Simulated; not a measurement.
Values are calculated unless marked as measured or tabulated.
All-electron atom: Cf+ in [Rn] 5f11 (not the ground configuration). Code: a radial shooting solver on a logarithmic mesh with Libxc functionals. Model: Dirac Kohn-Sham, PBEsol, spin-unpolarised, spherical densities, finite nucleus; open shells are shared between the two j in proportion to 2j + 1; Fermi nuclear charge, rms radius 5.84 fm (estimated from 0.836 A^(1/3) + 0.57 fm).

Spin-orbit splittings of the eigenvalues, e(l+1/2) - e(l-1/2), with zeta = 2 splitting/(2l+1) and mean radii in bohr:

| shell | occ. | splitting (eV) | zeta (eV) | <r> j=l-1/2 | <r> j=l+1/2 |
|---|---|---|---|---|---|
| 2p | 6 | 5263 | 3509 | 0.04101 | 0.05209 |
| 3p | 6 | 1233 | 821.7 | 0.1250 | 0.1448 |
| 3d | 10 | 240.6 | 96.23 | 0.1244 | 0.1301 |
| 4p | 6 | 331.6 | 221.1 | 0.2859 | 0.3241 |
| 4d | 10 | 59.53 | 23.81 | 0.3183 | 0.3294 |
| 4f | 14 | 16.32 | 4.661 | 0.3132 | 0.3185 |
| 5p | 6 | ? | ? | 0.6089 | 0.6900 |
| 5d | 10 | 12.51 | 5.005 | 0.7590 | 0.7873 |
| 5f | 11 | 1.518 | 0.4336 | 1.237 | 1.313 |
| 6p | 6 | 12.36 | 8.238 | 1.481 | 1.777 |

Estimate the 5p splitting.

Answer. 84.39 eV (zeta = 56.26 eV).

Cost: the run behind this took 0.26 s of wall time on one thread (processor not recorded).
